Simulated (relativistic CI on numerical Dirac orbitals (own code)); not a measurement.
Line list: Electric-dipole lines, Pa⁸³⁺

Method of calculation: Dirac-Coulomb-Breit CI, KLI orbitals optimised for each configuration, model QED (radiative potential, 1s self-energy scaled to tabulated hydrogen-like ionisation energies), unscaled Slater integrals (own radial code, finite nucleus).

Configuration list (outside the closed core 1s2): 2s2 2p4, 2s 2p5, 2p6, 2s2 2p3 3s, 2s2 2p3 3p, 2p5 3s, 2s2 2p3 3d, 2p5 3p, 2p5 3d, 2s 2p4 3s, 2s 2p4 3p, 2s 2p4 3d, 2s2 2p3 4s, 2s2 2p3 4p, 2s2 2p3 4d, 2s2 2p3 4f, 2s2 2p2 3s2, 2s2 2p2 3s 3p, 2s2 2p3 5s, 2s2 2p2 3s 3d, 2s2 2p3 5p, 2s2 2p2 3p2, 2s2 2p3 5d, 2s2 2p3 5f, 2s2 2p3 5g, 2s 2p4 4s, 2s2 2p2 3p 3d, 2s 2p4 4p, 2s 2p3 3s2, 2s 2p4 4d, 2s2 2p2 3d2, 2s 2p4 4f, 2s 2p3 3s 3p, 2s 2p3 3s 3d, 2s 2p3 3p2, 2s 2p3 3p 3d. Levels of other configurations are missing.

```
λ vac (nm)                  Lower                   Upper   A (s⁻¹)  log gf  S velocity/length
   0.06382       2s2 2p4 3P_2 [1]  2s2 2p3 4d 3D°_3 [129]  1.97e+15   -0.07               0.99
   0.06793       2s2 2p4 1D_2 [4]  2s2 2p3 3d 3F°_3 [200]  3.45e+15    0.22               1.00
   0.06810       2s2 2p4 3P_2 [1]   2s2 2p3 3d 3P°_1 [68]  4.43e+15   -0.03               1.00
   0.06813       2s2 2p4 3P_2 [1]   2s2 2p3 3d 3D°_2 [67]  4.27e+15    0.17               1.00
   0.06815       2s2 2p4 3P_2 [1]   2s2 2p3 3d 3F°_3 [66]  3.88e+15    0.28               1.00
   0.06819       2s 2p5 3P°_2 [5]    2s 2p4 3d 3D_2 [232]  4.08e+15    0.15               0.99
   0.06821       2s 2p5 3P°_2 [5]    2s 2p4 3d 3F_3 [230]  2.94e+15    0.16               0.99
   0.06824       2s 2p5 1P°_1 [6]    2s 2p4 3d 3F_2 [243]  4.06e+15    0.15               0.99
   0.08395       2s2 2p4 3P_1 [3]   2s2 2p3 3d 3P°_2 [83]  2.17e+15    0.06               1.00
   0.08402       2s2 2p4 1D_2 [4]   2s2 2p3 3d 3F°_3 [85]  2.52e+15    0.27               1.00
   0.08405       2s2 2p4 3P_0 [7]  2s2 2p3 3d 3D°_1 [209]  7.08e+15    0.35               1.00
   0.08411       2s 2p5 3P°_2 [5]    2s 2p4 3d 3D_3 [115]  3.16e+15    0.37               0.99
   0.08417       2s 2p5 3P°_1 [9]    2s 2p4 3d 3D_2 [262]  5.40e+15    0.46               0.99
   0.08429       2s2 2p4 1D_2 [4]   2s2 2p3 3d 1D°_2 [80]  4.53e+15    0.38               1.00
   0.08430       2s2 2p4 3P_1 [3]   2s2 2p3 3d 3D°_2 [77]  4.23e+15    0.35               1.00
   0.08431       2s2 2p4 1D_2 [4]   2s2 2p3 3d 1F°_3 [79]  4.02e+15    0.48               1.00
   0.08434       2s2 2p4 3P_2 [1]   2s2 2p3 3d 3D°_3 [25]  5.53e+15    0.62               1.00
   0.08444       2s2 2p4 3P_2 [1]   2s2 2p3 3d 3D°_2 [24]  2.45e+15    0.12               1.00
   0.08457       2s 2p5 1P°_1 [6]    2s 2p4 3d 1D_2 [118]  5.66e+15    0.48               0.99
   0.08469       2s 2p5 3P°_2 [5]    2s 2p4 3d 3P_2 [112]  4.48e+15    0.38               0.99
   0.08471       2s2 2p4 1S_0 [2]   2s2 2p3 3d 3D°_1 [26]  3.42e+15    0.04               1.00
   0.08473          2p6 1S_0 [10]      2p5 3d 1P°_1 [342]  7.08e+15    0.36               0.99
   0.08478       2s 2p5 3P°_2 [5]    2s 2p4 3d 3D_3 [110]  3.20e+15    0.38               0.99
   0.24059   2s2 2p3 3p 3D_3 [15]  2s2 2p3 4d 3F°_4 [127]  3.47e+14    0.43               1.00
   0.24641  2s2 2p3 3d 3D°_2 [19]   2s2 2p3 4f 3F_3 [131]  5.65e+14    0.56               1.00
   0.24678  2s2 2p3 3d 3F°_3 [20]   2s2 2p3 4f 3G_4 [132]  6.79e+14    0.75               1.00
   0.25638  2s2 2p3 3d 3G°_5 [74]   2s2 2p3 4f 3H_6 [328]  6.94e+14    0.95               1.00
   0.25655  2s2 2p3 3d 3F°_4 [23]   2s2 2p3 4f 3G_5 [136]  7.03e+14    0.88               1.00
   0.25734  2s2 2p3 3d 3D°_2 [24]   2s2 2p3 4f 3F_3 [137]  5.88e+14    0.61               0.99
   0.25844  2s2 2p3 3d 3D°_3 [25]   2s2 2p3 4f 3F_4 [135]  6.33e+14    0.76               0.99
```

Terms are leading LS components. Brackets give the number of a level in order of energy, since labels repeat. The list gives strong lines, with weight on those to low levels, among the lowest 400 of 1883 levels, so that lines to higher ones, which can be the strongest, are missing. Levels whose partners in the same complex of configurations lie outside the list can be far off, and so can their lines. Rates are taken at the computed energies, electric ones in the length gauge. A velocity-to-length ratio far from 1 marks an uncertain rate.

At this charge energies of transitions that change n are usually good to better than 1 %, and those within a shell (Δn = 0) to a few per cent.

LS names give the leading component of a level, which can be under half, so a name can repeat, a term be missing and a line seem to break the LS rules.

The run behind this took 4.3 s on one thread (processor not recorded).
